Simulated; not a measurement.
`C[SiH2][SiH](F)F` → `C[SiH](F)F` + `[SiH2]` at 700 K and 1 bar (silylene formation by 1,1-elimination).

Calculated with an electronic-structure code (gas phase, PBE0-D4/def2-TZVP geometries, no zero-point term in ΔE). CBS: MP2 limit from def2 TZ/QZ plus the TZ coupled-cluster correction, frozen cores. This one scheme is used for every species. One conformer a species, not always the lowest.

```csv
species,CCSD(T)/CBS energy (Eh),H − E (kJ/mol),S (J/(mol·K))
`C[SiH2][SiH](F)F`,-819.54558,267.2,502.0
`C[SiH](F)F`,-529.27654,195.2,396.3
`[SiH2]`,-290.19011,56.3,240.4
```

H − E and S are ideal-gas, rigid-rotor, harmonic terms from PBE0-D4/def2-TZVP, for one conformer and one mirror image of each species. 1 Eh = 2625.50 kJ/mol, R = 8.31446 J/(mol·K).

By hand: ΔE, ΔH, ΔS and ΔG.

ΔE = (-529.27654) + (-290.19011) − (-819.54558) = 0.07893 Eh = 207.2 kJ/mol. Δ(H − E) = 195.2 + 56.3 − 267.2 = -15.7, so ΔH = 191.5 kJ/mol. ΔS = 396.3 + 240.4 − 502.0 = 134.7 J/(mol·K). ΔG = 191.5 − 700 × (134.7)/1000 = 97.2 kJ/mol.

By hand: the equilibrium constant, and the temperature at which ΔG would vanish if ΔH and ΔS stayed fixed.

log₁₀ K = −ΔG/(RT ln 10) = -7.3. ΔG = 0 at ΔH/ΔS = 1422 K.

The number of gas molecules changes by +1, which sets the sign of ΔS. A doubt of 5 kJ/mol in ΔE shifts log₁₀ K by 0.4 here. Other conformers and mirror images would add mixing entropy, several J/(mol·K) or more a flexible species. Modes under 60 cm⁻¹, often nearly free rotors, make the harmonic entropy too high. These are equilibria of isolated gas molecules and say nothing of rates. Largest T1 diagnostic: 0.014 (customary marks: 0.02 for closed shells, 0.045 for open ones).

Wall times of runs on species here (3 to 11 atoms): PBE0-D4/def2-TZVP relaxation (3 runs), 1.3 to 25 s each; PBE0-D4/def2-TZVP vibrational analysis (3 runs), 0.9 s to 2.1 min each. They ran on 2 to 4 threads of AMD EPYC 7R13 or AMD EPYC 9R45 (where recorded). Some hosts were shared with other jobs. The program was a development build.
